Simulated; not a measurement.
trans-MnBr(phosphinine)(CO)4 (C₉H₅BrMnO₄P), 21 atoms. Hardware: 2 threads of AMD EPYC 7R13 on a shared host and a share (18 GiB) of an NVIDIA H100 80GB HBM3.

Correlated methods freeze 32 core orbitals; core or outer-core shells of Br, Mn are correlated, in sets that lack core-valence functions. Single mean-field runs in def2-TZVP are fitted with def2-universal-jkfit.

How many basis functions does each of these runs have, and roughly what does it cost? PBE-D4/def2-SVP, charge 0 singlet, relaxation, 6 steps; PBE-D4/def2-SVP, charge 0 singlet, energy, from earlier orbitals; B97M-V/def2-TZVP, charge 0 singlet, energy, from earlier orbitals; HF/STO-3G, charge 0 singlet, energy; PBE-D4/def2-TZVP, charge 0 singlet, energy and forces, from earlier orbitals; r2SCAN-D4/def2-TZVP, charge 0 singlet, energy, from earlier orbitals; MP2/def2-TZVP, charge 0 singlet, energy, from earlier orbitals; PBE0-D4/def2-SVP, charge 0 singlet, energy, from earlier orbitals; CCSD(T)/def2-SVP, charge 0 singlet, energy, from earlier orbitals; PBE0-D4/def2-TZVP, charge 0 singlet, energy, from earlier orbitals.

Other jobs shared the machine, so times can vary by a factor of up to 3.

| run | functions | fitting or Cholesky vectors | wall time | peak host memory (GiB) |
| --- | --- | --- | --- | --- |
| HF/STO-3G, charge 0 singlet, energy | 115 | 1554 | 2 s | 0.77 |
| PBE0-D4/def2-TZVP, charge 0 singlet, energy, from earlier orbitals | 563 | 1731 | 2.9 s | 1 |
| PBE0-D4/def2-SVP, charge 0 singlet, energy, from earlier orbitals | 288 | 2897 | 3.1 s | 0.95 |
| PBE-D4/def2-TZVP, charge 0 singlet, energy and forces, from earlier orbitals | 563 | 1731 | 3.4 s | 1 |
| r2SCAN-D4/def2-TZVP, charge 0 singlet, energy, from earlier orbitals | 563 | 1731 | 3.5 s | 1 |
| PBE-D4/def2-SVP, charge 0 singlet, energy, from earlier orbitals | 288 | 3263 | 3.8 s | 0.96 |
| MP2/def2-TZVP, charge 0 singlet, energy, from earlier orbitals | 563 | 3824 | 6 s | 1.1 |
| B97M-V/def2-TZVP, charge 0 singlet, energy, from earlier orbitals | 563 | 1731 | 7.5 s | 1.2 |
| PBE-D4/def2-SVP, charge 0 singlet, relaxation, 6 steps | 288 | 3263 | 15 s | 0.96 |
| CCSD(T)/def2-SVP, charge 0 singlet, energy, from earlier orbitals | 288 | 2897 | 35 s | 2.5 |
